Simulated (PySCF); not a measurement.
C2H9NOSi2, SMILES [SiH3]OC/C=N\[SiH3]. Atoms are numbered in the order given.

```xyz
15

Si    -2.6859    -0.1715     0.9372
N     -1.7036     0.6937    -0.2181
C     -0.5832     0.4624    -0.7589
C      0.3051    -0.7533    -0.5736
O      1.6425    -0.4890    -0.9258
Si     2.7149     0.3069     0.0825
H     -2.0767    -1.3935     1.5672
H     -3.9259    -0.5881     0.2213
H     -3.0359     0.7870     2.0226
H     -0.1647     1.1890    -1.4917
H      0.2102    -1.1450     0.4598
H     -0.0691    -1.5485    -1.2475
H      2.2636     1.7055     0.3615
H      2.8264    -0.4183     1.3865
H      4.0191     0.3186    -0.6272
```
Charge 0, spin multiplicity 1.

Geometry: r2SCAN-D4/def2-SVP. The structure was generated by enumeration; whether it is a known compound was not checked. One conformer was computed; it need not be the lowest.

The numbers are results of PBE/def2-TZVP in PySCF, not measurements.

Atomic charges (e):

| atom | IAO | Löwdin | Mulliken | meta-Löwdin |
|---|---|---|---|---|
| Si1 | 0.68 | 0.17 | 0.19 | 0.53 |
| N2 | -0.51 | 0.01 | -0.19 | -0.44 |
| C3 | 0.05 | -0.25 | -0.10 | 0.06 |
| C4 | -0.10 | -0.35 | -0.01 | -0.04 |
| O5 | -0.61 | 0.08 | -0.30 | -0.58 |
| Si6 | 0.80 | 0.15 | 0.25 | 0.67 |
| H7 | -0.15 | -0.05 | -0.05 | -0.12 |
| H8 | -0.11 | -0.03 | -0.02 | -0.08 |
| H9 | -0.11 | -0.03 | -0.02 | -0.08 |
| H10 | 0.14 | 0.14 | 0.11 | 0.11 |
| H11 | 0.14 | 0.13 | 0.11 | 0.11 |
| H12 | 0.17 | 0.15 | 0.12 | 0.14 |
| H13 | -0.14 | -0.04 | -0.03 | -0.10 |
| H14 | -0.14 | -0.04 | -0.04 | -0.10 |
| H15 | -0.11 | -0.03 | -0.02 | -0.08 |

Problem. Give the Mayer and Wiberg (Löwdin basis) orders of the bonds. (The exact figures need the calculation; the answer reports its results.)

Solution. 
```json
[
 {"bond": "Si1–N2", "Mayer": "1.15", "Wiberg": "1.39"},
 {"bond": "N2–C3", "Mayer": "1.97", "Wiberg": "2.34"},
 {"bond": "C3–C4", "Mayer": "0.96", "Wiberg": "1.24"},
 {"bond": "C4–O5", "Mayer": "1.00", "Wiberg": "1.51"},
 {"bond": "O5–Si6", "Mayer": "1.16", "Wiberg": "1.56"},
 {"bond": "Si1–H7", "Mayer": "0.90", "Wiberg": "0.95"},
 {"bond": "Si1–H8", "Mayer": "0.94", "Wiberg": "0.95"},
 {"bond": "Si1–H9", "Mayer": "0.94", "Wiberg": "0.96"},
 {"bond": "C3–H10", "Mayer": "0.93", "Wiberg": "0.84"},
 {"bond": "C4–H11", "Mayer": "0.94", "Wiberg": "0.85"},
 {"bond": "C4–H12", "Mayer": "0.91", "Wiberg": "0.85"},
 {"bond": "Si6–H13", "Mayer": "0.93", "Wiberg": "0.96"},
 {"bond": "Si6–H14", "Mayer": "0.93", "Wiberg": "0.96"},
 {"bond": "Si6–H15", "Mayer": "0.95", "Wiberg": "0.97"}
]
```
